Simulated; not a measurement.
Reactions of GaH$_{5}$N$_{2}$S (`[NH2][Ga]([NH2])[SH]`).

Program: an electronic-structure code. Geometries: PBE0-D4/def2-TZVP. ΔE: electronic, gas phase. CBS: MP2 limit from def2 TZ/QZ plus the TZ coupled-cluster correction, frozen cores. This one scheme is used for every species. Functionals use def2-TZVPP. B3LYP here is the variant with VWN-RPA as its local correlation; programs differ in this. Elements past krypton have def2 core potentials. For Ga, Ge, Mo, Zr outer-core shells are correlated without core-valence functions, which leaves a few kJ/mol of doubt a bond. Scalar relativity is left out up to krypton. Each species was taken in one conformer, which may not be the lowest.

```json
{"reaction": "`[NH2][Ga]([NH2])[SH]` + `[CH3][Mo](=[O])([F])=[S]` → `[NH2][Ga]([F])[SH]` + `[CH3][Mo]([NH2])(=[O])=[S]`", "B3LYP-D4 (eV)": "-0.18", "CCSD(T)/CBS(def2) (eV)": "-0.15"}
{"reaction": "`[NH2][Ga]([NH2])[SH]` + `[NH2][Ge][NH2]` → `[NH2][Ga]([NH2])[NH2]` + `[NH2][Ge][SH]`", "B3LYP-D4 (eV)": "0.14", "CCSD(T)/CBS(def2) (eV)": "0.14"}
{"reaction": "`[NH2][Ga]([NH2])[SH]` + `C[N](C)[Ga]([F])[SH]` → `C[N](C)[Ga]([NH2])[SH]` + `[NH2][Ga]([F])[SH]`", "B3LYP-D4 (eV)": "0.01", "CCSD(T)/CBS(def2) (eV)": "0.02"}
{"reaction": "`[NH2][Ga]([NH2])[SH]` + `C[N](C)[Zr]([F])([F])[F]` → `C[N](C)[Ga]([NH2])[NH2]` + `[F][Zr]([F])([F])[SH]`", "B3LYP-D4 (eV)": "0.48", "CCSD(T)/CBS(def2) (eV)": "0.46"}
{"reaction": "`[NH2][Ga]([NH2])[SH]` + CH₃OH → `C[O][Ga]([NH2])[NH2]` + H₂S", "B3LYP-D4 (eV)": "0.37", "CCSD(T)/CBS(def2) (eV)": "0.39"}
{"reaction": "`[NH2][Ga]([NH2])[SH]` + `COC1=NC1` → `C[O][Ga]([NH2])[NH2]` + `SC1=NC1`", "B3LYP-D4 (eV)": "0.43", "CCSD(T)/CBS(def2) (eV)": "0.41"}
{"reaction": "`[NH2][Ga]([NH2])[SH]` + `OB(O)[SiH2]F` → `[NH2][Ga]([SH])[SiH2]F` + `NB(O)O`", "B3LYP-D4 (eV)": "-1.09", "CCSD(T)/CBS(def2) (eV)": "-1.00"}
```

Largest T1 diagnostic: 0.025, for `[CH3][Mo](=[O])([F])=[S]`, so its coupled-cluster energy is less sure.

Wall times of runs on species here (3 to 16 atoms): PBE0-D4/def2-TZVPP single point (20 runs), 0.25 to 24 s each on 2 to 4 threads, plus one NVIDIA H100 GPU for 4 of the runs; PBE0-D4/def2-TZVP vibrational analysis (17 runs), 2.9 s to 8.5 min each on 2 to 4 threads, plus one NVIDIA H100 GPU for 3 of the runs. They ran on various AMD EPYC, Arm Neoverse and Intel Xeon processors (where recorded). Some hosts and some GPUs were shared, so the times are rough. The program was a development build.
